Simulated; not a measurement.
Cs2+, 53 electrons, occupied as [Kr] 4d9 5s2 5p5 6s1 (not the ground configuration).

All-electron calculation, scalar-relativistic Kohn-Sham, RPBE, spin-polarised, spherical densities, point nucleus; open shells are filled with parallel spins first (spin-orbit coupling, left out, can overturn this in heavy ions). Program: a radial shooting solver on a logarithmic mesh with Libxc functionals.

Energy parts (eV):
total: -211791.80
kinetic: 223167.40
electron-nucleus: -510954.51
Hartree: 81194.99
exchange-correlation: -5199.68

Orbitals (lengths in bohr, moments of r in powers of bohr; <r^-3> diverges for s and p1/2; r(max) is where P^2 peaks):
[
 {"orbital": "1s up", "occ.": "1", "eigenvalue (eV)": "-35835.62", "<r>": "0.02611", "<r^-3>": "-", "r(max)": "0.01678"},
 {"orbital": "1s down", "occ.": "1", "eigenvalue (eV)": "-35835.54", "<r>": "0.02611", "<r^-3>": "-", "r(max)": "0.01678"},
 {"orbital": "2s up", "occ.": "1", "eigenvalue (eV)": "-5650.313", "<r>": "0.1121", "<r^-3>": "-", "r(max)": "0.09487"},
 {"orbital": "2s down", "occ.": "1", "eigenvalue (eV)": "-5649.868", "<r>": "0.1121", "<r^-3>": "-", "r(max)": "0.09487"},
 {"orbital": "2p up", "occ.": "3", "eigenvalue (eV)": "-5071.395", "<r>": "0.09821", "<r^-3>": "6586", "r(max)": "0.07619"},
 {"orbital": "2p down", "occ.": "3", "eigenvalue (eV)": "-5071.022", "<r>": "0.09821", "<r^-3>": "6586", "r(max)": "0.07619"},
 {"orbital": "3s up", "occ.": "1", "eigenvalue (eV)": "-1200.979", "<r>": "0.2989", "<r^-3>": "-", "r(max)": "0.2724"},
 {"orbital": "3s down", "occ.": "1", "eigenvalue (eV)": "-1200.738", "<r>": "0.2989", "<r^-3>": "-", "r(max)": "0.2724"},
 {"orbital": "3p up", "occ.": "3", "eigenvalue (eV)": "-1014.769", "<r>": "0.2969", "<r^-3>": "1285", "r(max)": "0.2665"},
 {"orbital": "3p down", "occ.": "3", "eigenvalue (eV)": "-1014.490", "<r>": "0.2968", "<r^-3>": "1284", "r(max)": "0.2665"},
 {"orbital": "3d up", "occ.": "5", "eigenvalue (eV)": "-741.9344", "<r>": "0.2734", "<r^-3>": "176.8", "r(max)": "0.2203"},
 {"orbital": "3d down", "occ.": "5", "eigenvalue (eV)": "-741.5254", "<r>": "0.2734", "<r^-3>": "176.8", "r(max)": "0.2204"},
 {"orbital": "4s up", "occ.": "1", "eigenvalue (eV)": "-251.8819", "<r>": "0.6909", "<r^-3>": "-", "r(max)": "0.6411"},
 {"orbital": "4s down", "occ.": "1", "eigenvalue (eV)": "-250.5650", "<r>": "0.6910", "<r^-3>": "-", "r(max)": "0.6411"},
 {"orbital": "4p up", "occ.": "3", "eigenvalue (eV)": "-191.9455", "<r>": "0.7334", "<r^-3>": "266.9", "r(max)": "0.6706"},
 {"orbital": "4p down", "occ.": "3", "eigenvalue (eV)": "-190.6356", "<r>": "0.7335", "<r^-3>": "266.8", "r(max)": "0.6706"},
 {"orbital": "4d up", "occ.": "5", "eigenvalue (eV)": "-104.4786", "<r>": "0.8206", "<r^-3>": "29.56", "r(max)": "0.7148"},
 {"orbital": "4d down", "occ.": "4", "eigenvalue (eV)": "-103.1780", "<r>": "0.8207", "<r^-3>": "29.56", "r(max)": "0.7149"},
 {"orbital": "5s up", "occ.": "1", "eigenvalue (eV)": "-49.7499", "<r>": "1.639", "<r^-3>": "-", "r(max)": "1.493"},
 {"orbital": "5s down", "occ.": "1", "eigenvalue (eV)": "-48.5303", "<r>": "1.641", "<r^-3>": "-", "r(max)": "1.494"},
 {"orbital": "5p up", "occ.": "3", "eigenvalue (eV)": "-34.7546", "<r>": "1.878", "<r^-3>": "40.18", "r(max)": "1.677"},
 {"orbital": "5p down", "occ.": "2", "eigenvalue (eV)": "-33.5712", "<r>": "1.882", "<r^-3>": "39.98", "r(max)": "1.680"},
 {"orbital": "6s up", "occ.": "1", "eigenvalue (eV)": "-14.3445", "<r>": "3.821", "<r^-3>": "-", "r(max)": "3.542"},
 {"orbital": "6s down", "occ.": "0", "eigenvalue (eV)": "-13.4432", "<r>": "3.774", "<r^-3>": "-", "r(max)": "3.545"}
]

The highest occupied level is 6s up at -14.345 eV. Summed over all electrons, <r^2> = 55.76 bohr^2, which gives a Langevin (diamagnetic) susceptibility term of -44.2 x 10^-6 cm^3/mol.

Run time: the run behind this took 0.33 s (wall time) on one thread (processor not recorded).
